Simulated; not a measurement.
Molecular dynamics of C₂H₇BClNO

The input (input.yaml):

```yaml
crystal:
  periodic: [false, false, false]
  atoms:
    - { symbol: B, position_ang: [-0.9318, 0.1819, 0.2877] }
    - { symbol: O, position_ang: [0.3546, -0.6186, 1.1581] }
    - { symbol: C, position_ang: [0.521, -2.0126, 1.1011] }
    - { symbol: "N", position_ang: [-0.0663, 0.9016, -0.4291] }
    - { symbol: C, position_ang: [0.0052, 1.9634, -1.3862] }
    - { symbol: H, position_ang: [0.8252, 0.2019, 0.2907] }
    - { symbol: Cl, position_ang: [-2.5349, -0.2108, 0.6045] }
    - { symbol: H, position_ang: [1.5486, -2.2451, 1.3888] }
    - { symbol: H, position_ang: [-0.165, -2.4925, 1.805] }
    - { symbol: H, position_ang: [0.3308, -2.4021, 0.0951] }
    - { symbol: H, position_ang: [-0.9759, 2.2054, -1.8024] }
    - { symbol: H, position_ang: [0.6728, 1.6678, -2.1994] }
    - { symbol: H, position_ang: [0.4158, 2.8597, -0.9137] }
magnetization:
  spin_polarized: true
basis:
  gaussian: { orbitals: STO-3G }
hamiltonian:
  xc: r2scan
  dispersion: d4
md:
  timestep: 0.5
  n_steps: 117
  ensemble: nve
  temperature: 300.0
  initial_velocities: maxwell_boltzmann
  seed: 177091
```

Run as:

```bash
$ dft run input.yaml --threads 1 --pin off --max-ram 2048MiB --backend cpu --events-out ev --progress --plain --runs-dir out
```

It starts from a rough guess of a transition structure, not a stationary point.

Output, in part (step lines, the closing report, with atoms numbered from 0):

```
md step     0: t =     0.00 fs  T =   300.0 K  F+E_penalty+E_count = -18703.34932957 eV  E_kin = 0.426558 eV  conserved = -18702.92277158 eV  (27 SCF iters)
md step     1: t =     0.50 fs  T =   312.2 K  F+E_penalty+E_count = -18703.36656655 eV  E_kin = 0.443852 eV  conserved = -18702.92271485 eV  (31 SCF iters)
md step     2: t =     1.00 fs  T =   326.5 K  F+E_penalty+E_count = -18703.38682878 eV  E_kin = 0.464277 eV  conserved = -18702.92255156 eV  (29 SCF iters)
md step     3: t =     1.50 fs  T =   344.7 K  F+E_penalty+E_count = -18703.41248743 eV  E_kin = 0.490110 eV  conserved = -18702.92237709 eV  (31 SCF iters)
md step     4: t =     2.00 fs  T =   368.5 K  F+E_penalty+E_count = -18703.44619097 eV  E_kin = 0.523923 eV  conserved = -18702.92226769 eV  (32 SCF iters)
md step     5: t =     2.50 fs  T =   399.1 K  F+E_penalty+E_count = -18703.48969515 eV  E_kin = 0.567449 eV  conserved = -18702.92224604 eV  (33 SCF iters)
md step     6: t =     3.00 fs  T =   436.9 K  F+E_penalty+E_count = -18703.54346196 eV  E_kin = 0.621165 eV  conserved = -18702.92229731 eV  (32 SCF iters)
md step     7: t =     3.50 fs  T =   481.4 K  F+E_penalty+E_count = -18703.60682839 eV  E_kin = 0.684418 eV  conserved = -18702.92241016 eV  (30 SCF iters)
[... lines left out ...]
Total energy: -18705.26294611 eV, -687.4057343871 hartree
Atom 0 at    -0.507113     0.019736     0.413813 Å, force     1.099839    -1.892536     2.138993 eV/Å
Atom 1 at     0.207785    -0.766922     1.359040 Å, force    -0.099893     7.894278    -0.676956 eV/Å
Atom 2 at     0.227365    -2.077038     1.206117 Å, force    -0.154593    -6.471237    -0.247242 eV/Å
Atom 3 at     0.048587     0.914784    -0.449926 Å, force     3.296803     1.641775    -1.571947 eV/Å
Atom 4 at    -0.634454     1.986157    -1.344628 Å, force     1.981658    -1.476018     0.970614 eV/Å
Atom 5 at     1.164728     0.953120    -0.446263 Å, force    -2.886246     0.195754    -0.323727 eV/Å
Atom 6 at    -2.242869    -0.095045     0.437684 Å, force    -2.755114    -0.207434    -0.058679 eV/Å
Atom 7 at     0.863623    -2.515953     1.998571 Å, force     0.189674    -0.168921     0.200088 eV/Å
Atom 8 at    -0.770830    -2.589648     1.323370 Å, force     0.213458     0.145185    -0.357597 eV/Å
Atom 9 at     0.682467    -2.396393     0.243123 Å, force    -0.134438    -0.374846    -0.226437 eV/Å
Atom 10 at    -1.586219     2.264668    -0.887798 Å, force    -0.299776     0.175389     0.176827 eV/Å
Atom 11 at    -0.791145     1.624209    -2.387522 Å, force     0.127567     0.026249     0.410993 eV/Å
Atom 12 at     0.119489     2.790836    -1.311768 Å, force    -0.578939     0.512363    -0.434931 eV/Å
Dipole moment:     0.522335     0.257586    -0.386342 e Å
```

The steps, from the saved trajectory:

```
time (fs)  T (K)  potential energy less start (eV)  conserved less start (meV/atom)
        0    300                             0.000                             0.00
      1.5    345                            -0.063                             0.03
        3    437                            -0.194                             0.04
      4.5    585                            -0.406                            -0.01
        6    742                            -0.629                            -0.07
      7.5    881                            -0.826                             0.06
        9   1129                            -1.181                            -0.11
     10.5   1318                            -1.451                            -0.29
       12   1268                            -1.378                            -0.17
     13.5   1113                            -1.158                            -0.16
       15    900                            -0.855                            -0.17
     16.5    667                            -0.521                             0.10
       18    726                            -0.604                             0.12
     19.5   1057                            -1.081                            -0.35
       21   1189                            -1.268                            -0.24
     22.5   1156                            -1.219                            -0.14
       24   1083                            -1.115                            -0.14
     25.5    971                            -0.955                            -0.08
       27    921                            -0.882                             0.08
     28.5   1044                            -1.061                            -0.22
       30   1065                            -1.090                            -0.11
     31.5   1044                            -1.057                             0.05
       33   1138                            -1.193                            -0.08
     34.5   1214                            -1.302                            -0.17
       36   1197                            -1.275                             0.04
     37.5   1240                            -1.339                            -0.19
       39   1166                            -1.233                            -0.16
     40.5    991                            -0.982                             0.07
       42    960                            -0.939                            -0.02
     43.5   1000                            -0.997                            -0.11
       45   1074                            -1.097                             0.21
     46.5   1440                            -1.623                            -0.11
       48   1816                            -2.159                            -0.29
     49.5   1950                            -2.349                            -0.26
       51   1869                            -2.235                            -0.33
     52.5   1515                            -1.732                            -0.39
       54    962                            -0.939                             0.20
     55.5    811                            -0.724                             0.20
       57   1139                            -1.193                            -0.02
     58.5   1643                            -1.914                            -0.30
```

All steps were run. The conserved energy stayed within 0.44 meV per atom of its start (net change -0.3 meV per atom), so the integration is sound. The kinetic energy rose, since the run started high on the potential surface and went downhill. A run of 0.059 ps of so small a system gives no equilibrium averages. The orbitals were unrestricted but ended closed-shell. Limits of this set-up: minimal basis.

The planned step would form O2–H6 and break B1–O2, N4–H6. These pairs go: O2–H6 1.28 → 2.67 Å, B1–O2 1.75 → 1.42 Å, N4–H6 1.34 → 1.12 Å. In the last frame they stand as before the step (other bonds may differ from the relaxed reactants and products). It ends as one piece, C2H7BClNO. Pairs count as bonded within 1.25 times the sum of covalent radii (0.12 Å more for H–H).

Last frame:

```xyz
13
Properties=species:S:1:pos:R:3
B -0.507 0.020 0.414
O 0.208 -0.767 1.359
C 0.227 -2.077 1.206
N 0.049 0.915 -0.450
C -0.634 1.986 -1.345
H 1.165 0.953 -0.446
Cl -2.243 -0.095 0.438
H 0.864 -2.516 1.999
H -0.771 -2.590 1.323
H 0.682 -2.396 0.243
H -1.586 2.265 -0.888
H -0.791 1.624 -2.388
H 0.119 2.791 -1.312
```

The run took 16 min on 1 thread of Arm Neoverse V1, with other jobs on the host, peak memory 0.19 GiB.
